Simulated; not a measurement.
Computed with an electronic-structure code on PBE0-D4/def2-TZVP structures; ΔE is electronic, products minus reactants. CCSD(T)/CBS is the MP2 limit (def2-TZVPP, def2-QZVPP) plus CCSD(T) − MP2 in def2-TZVPP, frozen cores. This one scheme is used for every species. Functionals use def2-TZVPP. For Se outer-core shells are correlated without core-valence functions, which leaves a few kJ/mol of doubt a bond. Scalar relativity is left out up to krypton. Each species was taken in one conformer, which may not be the lowest.

Consider the silylene formation by 1,1-elimination: `OC(F)([SiH3])[SeH]` → `OC(F)[SeH]` + `[SiH2]`.

```tsv
species	r2SCANh-D4 energy (Eh)
`OC(F)([SiH3])[SeH]`	-2907.15319
`OC(F)[SeH]`	-2616.49090
`[SiH2]`	-290.57732
```

(1) Work out ΔE.

Largest T1 diagnostic among the species: 0.014.

Answers

(1) ΔE = (-2616.49090) + (-290.57732) − (-2907.15319) = 0.08497 Eh = +2.31 eV. CCSD(T)/CBS gives +2.14 eV.

From BLYP to BHLYP (50 % exact exchange), in def2-TZVPP and without D4, ΔE moves by +0.19 eV. In def2-TZVPP, CCSD(T) changes the Hartree–Fock value by +0.26 eV (the triples alone add +0.07 eV) and MP2 changes it by +0.46 eV. At CCSD(T), def2-SVP lies −0.20 eV from the extrapolated value and def2-TZVPP −0.10 eV.

Wall times of runs on species here (3 to 10 atoms): CCSD(T)/def2-QZVPP single point, 2.1 s on 2 threads; CCSD(T)/def2-TZVPP single point (3 runs), 0.35 s to 5.4 min each on 2 to 4 threads. They ran on AMD EPYC 7571 or virtual AMD Turin (where recorded). Some hosts were shared, and the program was a development build.
